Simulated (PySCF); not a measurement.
**Adding and removing an electron: NaAt**

PBE0; Na aug-cc-pVDZ, At aug-cc-pVDZ-PP with ECP60; scalar-relativistic core potentials (PySCF 2.14). Neutral (UKS): singlet (closed shell), Re = 2.816 Å, ωe = 231 cm⁻¹, De = 2.98 eV, HOMO -5.67 eV, LUMO -1.90 eV.

NaAt⁺ (UKS): doublet (π ↑), Re = 3.199 Å, ωe = 129 cm⁻¹. The energies at the minima are -424.75735 hartree for NaAt and -424.47276 for NaAt⁺.

Problem. Work out the adiabatic ionisation energy, without and with harmonic zero-point energies (1 hartree = 27.2114 eV, 1 eV = 8065.5 cm⁻¹), and the change of the bond length.

Solution. At PBE0: 0.28459 hartree = 7.744 eV between the minima; the zero-point term (129.0 − 231.0)/2 cm⁻¹ = -0.006 eV makes it 7.738 eV. Re changes by +38.3 pm against the neutral. Minus the HOMO energy is 5.67 eV, -2.07 eV from the value between the minima; self-interaction puts the Kohn–Sham level too high, less so with exact exchange. The electron leaves a π orbital, and the ion is left as a loose complex of an ion and an atom.

NaAt⁻ (UKS): doublet (σ ↑), Re = 3.045 Å, ωe = 154 cm⁻¹. The energies at the minima are -424.75735 hartree for NaAt and -424.79425 for NaAt⁻.

Problem. Work out the adiabatic electron affinity, without and with harmonic zero-point energies (1 hartree = 27.2114 eV, 1 eV = 8065.5 cm⁻¹), and the change of the bond length.

Solution. At PBE0: 0.03690 hartree = 1.004 eV between the minima; the zero-point term (231.0 − 154.0)/2 cm⁻¹ = +0.005 eV makes it 1.009 eV. Re changes by +22.9 pm against the neutral. The electron enters a σ orbital; in so polar a molecule the change of length follows mostly from the change of the ionic charges.

These are scalar-relativistic numbers at best; spin–orbit coupling would shift them, the dissociation energy most. The highest Kohn–Sham level is positive in this anion. Much of that is self-interaction error, but it also means that the finite basis helps to hold the extra electron. States were picked by a PBE0 search and need not be the measured ground states.
